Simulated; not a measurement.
Rf+, 103 electrons, occupied as [Rn] 5f14 6d1 7s2. Method: Dirac Kohn-Sham, PBE, spin-unpolarised, spherical densities, finite nucleus; open shells are shared between the two j in proportion to 2j + 1; Fermi nuclear charge, rms radius 5.95 fm (estimated from 0.836 A^(1/3) + 0.57 fm); computed with a radial shooting solver on a logarithmic mesh with Libxc functionals.

X-ray form factor f0, the Fourier transform of the density (f0(0) = 103):

sin(theta)/lambda (1/angstrom)  f0 (electrons)
0.05                                   101.728
0.1                                     98.406
0.15                                    94.006
0.2                                     89.235
0.25                                    84.417
0.3                                     79.695
0.4                                     70.909
0.5                                     63.375
0.6                                     57.147
0.8                                     47.743
1                                       41.009
1.25                                    34.721
1.5                                     29.715
2                                       21.915

Run time: the calculation behind this needed 0.27 s of wall time on one thread (processor not recorded).
